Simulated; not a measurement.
The numbers below are computed, except where a source is named.
Q: These are the eigenvalues of the occupied orbitals of an atom or ion with whole-number occupations (hartree). Code: a radial shooting solver on a logarithmic mesh with Libxc functionals. Model: scalar-relativistic Kohn-Sham, LB94 model potential, spin-polarised, spherical densities, finite nucleus; Fermi nuclear charge, rms radius of each element as measured or else 0.836 A^(1/3) + 0.57 fm.

orbital  eigenvalue
1s up     -3964.090
1s down   -3964.076
2s up     -906.3291
2s down   -906.1991
2p up     -801.9629
2p down   -801.7273
3s up     -361.7915
3s down   -361.2182
3p up     -331.6490
3p down   -331.1007

Which element is it, and in what charge state? The configuration may be excited. Open shells, if any, are filled with parallel spins first.

A: Z = 87, francium, charge +71: Fr71+ in [Ne] 3s2 3p4. The list shows which subshells hold electrons but not how many an open one holds; the 1s level, -3964.1 hartree, gives Z - s = 89.0 by -(Z - s)^2/2, which with screening and relativity narrows Z to a few neighbours, and the depths of the outer levels then fix element, charge and occupations together.

The run behind this took 0.2 s of wall time on one thread (processor not recorded).
